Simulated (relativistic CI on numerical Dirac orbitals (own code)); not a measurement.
# Calculated levels, At XIV

These numbers are calculated, not measured: Dirac-Coulomb-Breit CI, orbitals from a KLI potential per configuration, model QED, unscaled Slater integrals (own radial code, finite nucleus).

Configurations in the expansion (outside the closed core [Kr] 4d10): 4f¹⁴5s²5p⁶5d⁴, 4f¹⁴5s²5p⁶5d³5f, 4f¹⁴5s²5p⁵5d⁵, 4f¹⁴5s²5p⁶5d³6s, 4f¹⁴5s²5p⁶5d³6p, 4f¹⁴5s²5p⁶5d³5g, 4f¹⁴5s5p⁶5d⁵, 4f¹⁴5s²5p⁶5d²6s6p, 4f¹⁴5s²5p⁵5d⁴5f, 4f¹⁴5s²5p⁶5d²5f6s, 4f¹⁴5s²5p⁶5d³6d, 4f¹⁴5s²5p⁶5d³7s, 4f¹⁴5s²5p⁵5d⁴5g, 4f¹⁴5s²5p⁵5d⁴6s, 4f¹⁴5s5p⁶5d⁴5f, 4f¹⁴5s²5p⁶5d³7p, 4f¹⁴5s²5p⁶5d³6f, 4f¹⁴5s²5p⁶5d³8s, 4f¹³5s²5p⁶5d⁵, 4f¹⁴5s²5p⁶5d²5f², 4f¹⁴5s²5p⁶5d5f³, 4f¹⁴5s²5p⁶5d5f²6s, 4f¹⁴5s²5p⁶5d5f²6p, 4f¹⁴5s²5p⁶5d5f²5g, 4f¹⁴5s²5p⁶5d²6s², 4f¹⁴5s²5p⁶5d5f6s², 4f¹⁴5s²5p⁶5d6s²6p, 4f¹⁴5s²5p⁶5d5g6s², 4f¹⁴5s²5p⁶5d²6p², 4f¹⁴5s²5p⁶5d5f6p², 4f¹⁴5s²5p⁶5d6s6p², 4f¹⁴5s²5p⁶5d6p³, 4f¹⁴5s²5p⁶5d5g6p², 4f¹⁴5p⁶5d⁶, 4f¹⁴5p⁵5d⁷. Double excitations out of closed p, d and f shells are left out; levels of such configurations are missing from the list, as are those of other unlisted configurations, and high levels can miss mixing partners. These lack a partner that the ground configuration has and come out too high: 4f¹⁴5s²5p⁵5d⁴5f, 4f¹⁴5s²5p⁶5d³6d, 4f¹⁴5s²5p⁶5d³7s, 4f¹⁴5s²5p⁵5d⁴5g, 4f¹⁴5s²5p⁵5d⁴6s.

The lowest level is 4f¹⁴5s²5p⁶5d⁴ ³P0, with 50 % of that term; Hund's rules for 4f¹⁴5s²5p⁶5d⁴ give ⁵D with J = 0, of which the calculation keeps J, while another term leads.

| No. | Configuration | Term | J | E (eV) | % | Next component (%) |
| --- | --- | --- | --- | --- | --- | --- |
| 1 | 4f¹⁴5s²5p⁶5d⁴ | ³P | 0 | 0.0000 | 50 | 40 ⁵D |
| 2 | 4f¹⁴5s²5p⁶5d⁴ | ⁵D | 1 | 3.3033 | 70 | 28 ³P |
| 3 | 4f¹⁴5s²5p⁶5d⁴ | ⁵D | 2 | 5.1463 | 70 | 8 ³D |
| 4 | 4f¹⁴5s²5p⁶5d⁴ | ³F | 4 | 5.7210 | 30 | 20 ³H |
| 5 | 4f¹⁴5s²5p⁶5d⁴ | ⁵D | 3 | 5.9969 | 50 | 21 ³F |
| 6 | 4f¹⁴5s²5p⁶5d⁴ | ⁵D | 0 | 8.6298 | 55 | 25 ³P |
| 7 | 4f¹⁴5s²5p⁶5d⁴ | ⁵D | 4 | 9.0007 | 42 | 41 ³H |
| 8 | 4f¹⁴5s²5p⁶5d⁴ | ³F | 2 | 9.4881 | 37 | 22 ¹D |
| 9 | 4f¹⁴5s²5p⁶5d⁴ | ³G | 3 | 9.4953 | 51 | 32 ⁵D |
| 10 | 4f¹⁴5s²5p⁶5d⁴ | ³H | 5 | 10.2917 | 70 | 29 ³G |
| 11 | 4f¹⁴5s²5p⁶5d⁴ | ³P | 1 | 10.7404 | 54 | 28 ³D |
| 12 | 4f¹⁴5s²5p⁶5d⁴ | ³H | 6 | 10.9206 | 56 | 43 ¹I |
| 13 | 4f¹⁴5s²5p⁶5d⁴ | ³G | 4 | 11.6946 | 61 | 32 ¹G |
| 14 | 4f¹⁴5s²5p⁶5d⁴ | ³F | 3 | 11.8599 | 41 | 35 ³D |
| 15 | 4f¹⁴5s²5p⁶5d⁴ | ³D | 2 | 11.9033 | 39 | 30 ³P |
| 16 | 4f¹⁴5s²5p⁶5d⁴ | ³F | 4 | 13.7249 | 43 | 29 ⁵D |
| 17 | 4f¹⁴5s²5p⁶5d⁴ | ³F | 2 | 14.2244 | 37 | 31 ³P |
| 18 | 4f¹⁴5s²5p⁶5d⁴ | ³F | 3 | 14.7928 | 47 | 19 ³G |
| 19 | 4f¹⁴5s²5p⁶5d⁴ | ³G | 5 | 15.6513 | 70 | 29 ³H |
| 20 | 4f¹⁴5s²5p⁶5d⁴ | ³D | 1 | 15.7310 | 66 | 22 ³P |
| 21 | 4f¹⁴5s²5p⁶5d⁴ | ³F | 4 | 15.7601 | 45 | 38 ¹G |
| 22 | 4f¹⁴5s²5p⁶5d⁴ | ¹I | 6 | 15.9552 | 56 | 43 ³H |
| 23 | 4f¹⁴5s²5p⁶5d⁴ | ³P | 2 | 16.4402 | 59 | 21 ³D |
| 24 | 4f¹⁴5s²5p⁶5d⁴ | ¹S | 0 | 17.2555 | 52 | 45 ³P |
| 25 | 4f¹⁴5s²5p⁶5d⁴ | ³F | 2 | 17.6655 | 60 | 32 ³P |
| 26 | 4f¹⁴5s²5p⁶5d⁴ | ¹F | 3 | 17.7036 | 44 | 31 ³D |
| 27 | 4f¹⁴5s²5p⁶5d⁴ | ³F | 3 | 20.1732 | 70 | 26 ¹F |
| 28 | 4f¹⁴5s²5p⁶5d⁴ | ³P | 1 | 20.2446 | 93 | 4 ³D |
| 29 | 4f¹⁴5s²5p⁶5d⁴ | ³P | 0 | 20.5313 | 51 | 45 ¹S |
| 30 | 4f¹⁴5s²5p⁶5d⁴ | ¹G | 4 | 20.6019 | 77 | 15 ³F |
| 31 | 4f¹⁴5s²5p⁶5d⁴ | ¹D | 2 | 20.8715 | 55 | 25 ³P |
| 32 | 4f¹⁴5s²5p⁶5d⁴ | ³F | 4 | 21.6851 | 54 | 21 ¹G |
| 33 | 4f¹⁴5s²5p⁶5d⁴ | ¹D | 2 | 24.4462 | 64 | 15 ³D |
| 34 | 4f¹⁴5s²5p⁶5d⁴ | ¹S | 0 | 29.5429 | 72 | 26 ³P |
| 35 | 5d³(4F)6s | ⁵F | 1 | 63.8666 | 68 | 26 ³D |
| 36 | 5d³(4F)6s | ⁵F | 2 | 64.5987 | 44 | 21 ³D |
| 37 | 5d³(4F)6s | ⁵F | 3 | 67.7771 | 80 | 9 ³F |
| 38 | 5d³(4F)6s | ⁵F | 2 | 68.3324 | 45 | 20 ³F |
| 39 | 5d³(4F)6s | ⁵F | 4 | 69.3693 | 60 | 27 ³G |
| 40 | 5d³(4P)6s | ⁵P | 1 | 69.3727 | 52 | 33 ³P |
| 41 | 5d³(4F)6s | ³F | 2 | 69.5678 | 44 | 35 ⁵P |
| 42 | 5d³(2G)6s | ³G | 5 | 70.0488 | 42 | 32 ⁵F |
| 43 | 5d³(2G)6s | ³G | 3 | 70.4595 | 47 | 44 ³F |
| 44 | 5d³(4P)6s | ³P | 1 | 70.7146 | 33 | 33 ¹P |
| 45 | 5d³(2H)6s | ³H | 4 | 70.8998 | 43 | 29 ¹G |

Energies count from the lowest computed level. Percentages are summed over parent terms; the parents shown are those of the largest component, closed shells are left out there.

The mean weight of the leading LS term, summed over parents, in these 45 levels is 54 %, and that of the leading jj configuration (from the same eigenvectors) 82 %, so jj coupling describes them better and the LS labels are nominal.

At this charge energies of transitions that change n are usually good to better than 1 %, and those within a shell (Δn = 0) to a few per cent. Terms inside the open d or f shell come out 10 to 20 % too wide with unscaled integrals. Levels and lines within the n = 5 or 6 shells can be off by up to 10 % or somewhat more, and those that change n by about 2 %, since core polarisation is missing.

LS names give the leading component of a level, which can be under half, so a name can repeat, a term be missing and a line seem to break the LS rules.

Time and hardware: the calculation behind this took 34 s of wall time on one thread of Arm Neoverse N1. The host was shared, so the time is rough.
